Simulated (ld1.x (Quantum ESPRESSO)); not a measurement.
# Building the PAW potential for Th (Z = 90) (PBEsol, non-relativistic).

```
Element                 : thorium (Th)
Generator               : ld1.x (Quantum ESPRESSO) 7.5
Type                    : PAW
Functional              : PBEsol
Relativity              : non-relativistic
Frozen core             : [Xe] 4f14 5d10
Valence charge          : 12
Reference configuration : 5f0 6s2 6p6 6d2 7s1 7p0 (charge +1)
Partial waves           : 6s (bound): rcut 2.15, rcutus 2.90 bohr; 7s (bound): rcut 2.15, rcutus 2.90 bohr; 6p (bound): rcut 2.50, rcutus 3.20 bohr; 7p (bound, empty): rcut 2.50, rcutus 3.20 bohr; 6d (bound): rcut 3.35, rcutus 4.30 bohr; 6d channel at -0.3 Ry: rcut 3.35, rcutus 4.30 bohr; 5f (bound, empty): rcut 1.25, rcutus 1.75 bohr; 5f channel at -0.85 Ry: rcut 1.25, rcutus 1.75 bohr
Local potential         : all-electron potential smoothed inside 3.40 bohr (lloc = -2)
Core correction         : a·sin(br)/r model core, default radius (ld1.x builds one for every PAW set, though the input has nlcc=.false.)
Augmentation charge     : PSQ, inside the norm-conserving radii
```

All-electron outer shells of the reference configuration (PBEsol, non-relativistic, ld1.x):

```json
{"shell": "5p", "level (eV)": "-184.71", "outermost node (bohr)": "0.44", "outermost maximum (bohr)": "0.77"}
{"shell": "5d", "level (eV)": "-104.15", "outermost node (bohr)": "0.45", "outermost maximum (bohr)": "0.83"}
{"shell": "6s", "level (eV)": "-41.71", "outermost node (bohr)": "0.92", "outermost maximum (bohr)": "1.59"}
{"shell": "6p", "level (eV)": "-28.49", "outermost node (bohr)": "0.97", "outermost maximum (bohr)": "1.73"}
{"shell": "5f", "level (eV)": "-16.09", "outermost node (bohr)": "0.45", "outermost maximum (bohr)": "1.06"}
{"shell": "6d", "level (eV)": "-9.92", "outermost node (bohr)": "1.11", "outermost maximum (bohr)": "2.28"}
{"shell": "7s", "level (eV)": "-8.08", "outermost node (bohr)": "2.04", "outermost maximum (bohr)": "3.81"}
{"shell": "7p", "level (eV)": "-5.44", "outermost node (bohr)": "2.31", "outermost maximum (bohr)": "4.54"}
```

Q: Does the generator finish with these settings?

A: No. ld1.x (Quantum ESPRESSO) 7.5 stopped with "new_paw_hamiltonian: negative rho": the spherical valence density built from the smooth waves and the augmentation charge turned negative at some radius.

Timing: the calculation behind this lasted 0.2 s of wall time on one thread (processor not recorded).
